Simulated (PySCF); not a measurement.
# Nuclear quadrupole coupling in B(TeMe2)Cl3

Compound: B(TeMe2)Cl3, C2H6BCl3Te.
Z-matrix (Å and degrees, PBE0-D3(BJ)/def2-SVP geometry), rows numbered from 1:
```
B 
Te  1  2.3610
C   2  2.1345  1   96.00
C   2  2.1341  1   96.21  3   -96.68
H   3  1.0981  2  106.93  1   -43.44
H   3  1.0968  2  110.26  1  -165.55
H   3  1.0977  2  106.64  1    74.14
H   4  1.0980  2  107.02  1    45.07
H   4  1.0968  2  110.28  1   167.27
H   4  1.0977  2  106.59  1   -72.40
Cl  1  1.8207  2  103.09  3   -71.10
Cl  1  1.8200  2  103.34  3   168.79
Cl  1  1.8241  2  106.46  3    48.78
```

Field gradients from the PBE0/pcSseg-1 (def2-TZVP on Te) density (PySCF, non-relativistic but for the core potentials past Kr), principal values in atomic units, ordered |Vxx| ≤ |Vyy| ≤ |Vzz|:

```tsv
atom	Vxx	Vyy	Vzz
B1	-0.0308	-0.0384	0.0692
Cl11	-1.0873	-1.4284	2.5156
Cl12	-1.0888	-1.4284	2.5172
Cl13	-1.0196	-1.4500	2.4696
```

**Question.** Find the asymmetry η = (Vxx − Vyy)/Vzz and the couplings χ = eQV/h (234.96 MHz × Q in barn × V in au), with Q(11B) = 0.04059 b, Q(35Cl) = −0.0817 b.

**Answer.** 
```json
{"atom": "B1", "environment": "boron bonded to 3 Cl and Te", "nucleus": "11B", "η": "0.11", "χzz (MHz)": "0.660", "χxx (MHz)": "-0.294", "χyy (MHz)": "-0.366"}
{"atom": "Cl11", "environment": "chlorine bonded to B", "nucleus": "35Cl", "η": "0.14", "χzz (MHz)": "-48.29", "χxx (MHz)": "20.87", "χyy (MHz)": "27.42"}
{"atom": "Cl12", "environment": "chlorine bonded to B", "nucleus": "35Cl", "η": "0.13", "χzz (MHz)": "-48.32", "χxx (MHz)": "20.90", "χyy (MHz)": "27.42"}
{"atom": "Cl13", "environment": "chlorine bonded to B", "nucleus": "35Cl", "η": "0.17", "χzz (MHz)": "-47.41", "χxx (MHz)": "19.57", "χyy (MHz)": "27.84"}
```

**Question.** What is Vzz at B1 in SI units (1 au = 9.71736 × 10²¹ V/m²)?

**Answer.** 0.0692 au = 0.672 × 10²¹ V/m².

**Question.** And the gradient at the other heavy atoms, for which no coupling is worked out here?

**Answer.** 
| atom | environment | Vzz (au) | η |
| --- | --- | --- | --- |
| C3 | carbon bonded to Te and 3 H | 0.264 | 0.15 |
| C4 | carbon bonded to Te and 3 H | 0.263 | 0.14 |

Were the hydrogens deuterons (Q(2H) = 0.00286 b), χzz would run from 193 kHz (H5 and H8) to 200 kHz (H6 and H9).

Isolated species at its PBE0-D3(BJ)/def2-SVP geometry, gas phase. Atoms past krypton carry effective core potentials; spin–orbit coupling is left out. The basis is small and wasn't made for field gradients, so the couplings can be 20 % off.

These values come from a run that also computed NMR shieldings. On Arm Neoverse V1, one thread, no GPU, on a shared host, this took 39 s of wall time (grids of density and orbitals included) and 1.1 GiB of memory at its peak.
